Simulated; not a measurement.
C₃H₉AsO, SMILES `CC[AsH]OC` at its PBE0-D4/def2-TZVP geometry, where that method's forces vanish. Total charge 0; spin multiplicity 1.

```tsv
atom	x (Å)	y (Å)	z (Å)
C1	-2.003	0.303	-0.664
C2	-1.131	1.051	0.327
As3	0.152	-0.141	1.204
O4	1.231	-0.239	-0.238
C5	2.244	-1.214	-0.185
H6	-1.396	-0.162	-1.443
H7	-2.712	0.977	-1.153
H8	-2.580	-0.487	-0.175
H9	-1.726	1.511	1.122
H10	-0.557	1.842	-0.160
H11	0.898	0.992	1.929
H12	3.042	-0.939	0.517
H13	2.679	-1.292	-1.184
H14	1.858	-2.201	0.103
```

**Question.** For each bond, give half the difference of the two atoms' forces along it (eV/Å; positive pushes the atoms apart) under PBE-D4, r2SCAN-D4, B3LYP-D4, ωB97M-V in def2-TZVPP. (Estimate.)

**Answer.** The program gave:
```
   bond  length (Å)  PBE-D4  r2SCAN-D4  B3LYP-D4  ωB97M-V
  C1–C2       1.518   -0.01       0.12      0.18     0.24
  C1–H6       1.092    0.11      -0.04     -0.07    -0.07
  C1–H7       1.093    0.11      -0.03     -0.07    -0.10
  C1–H8       1.093    0.11      -0.04     -0.06    -0.07
 C2–As3       1.959    0.21       0.10      0.20    -0.07
  C2–H9       1.094    0.09      -0.04     -0.12    -0.08
 C2–H10       1.092    0.08      -0.05     -0.12    -0.10
 As3–O4       1.803    0.51       0.13      0.25    -0.03
As3–H11       1.539    0.23       0.01      0.01    -0.11
  O4–C5       1.407    0.26       0.31      0.24     0.29
 C5–H12       1.098    0.07      -0.06     -0.08    -0.10
 C5–H13       1.092    0.10      -0.06     -0.12    -0.12
 C5–H14       1.098    0.07      -0.07     -0.07    -0.09
```

B3LYP here is the variant with VWN-RPA as its local correlation; programs differ in this.

Wall-clock times of runs on this molecule (14 atoms): wB97M-V/def2-TZVPP single point, 12 s; PBE-D4/def2-TZVPP single point, 13 s; PBE0-D4/def2-TZVPP single point, 19 s; B97M-V/def2-TZVPP single point, 21 s; PBE0-D4/def2-TZVP relaxation, 28 s; PBE0-D4/def2-TZVP vibrational analysis, 1.8 min. They ran on one NVIDIA H100 GPU, with 2 threads (processor not recorded). Some GPUs were shared, and the program was a development build.
